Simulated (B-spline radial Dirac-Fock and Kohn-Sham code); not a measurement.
Model: a relativistic independent-particle model: LDA orbitals of the hole state, radiative multipoles to third order, Auger rates from the Coulomb interaction with a continuum orbital, Dirac-Fock energies. Program: an atomic code on a B-spline grid. Free neutral atoms.

Q: Order these holes by fluorescence yield, smallest first.
A. Rb M4 (3d3/2)
B. Ru L3 (2p3/2)
C. Sb K (1s)
D. La M5 (3d5/2)
E. Es M5 (3d5/2)

A: A (0.000145), D (0.000496), B (0.0446), E (0.0601), C (0.868).

Values without a named source are computed, but for edge energies of neutral atoms, which are taken from tables.
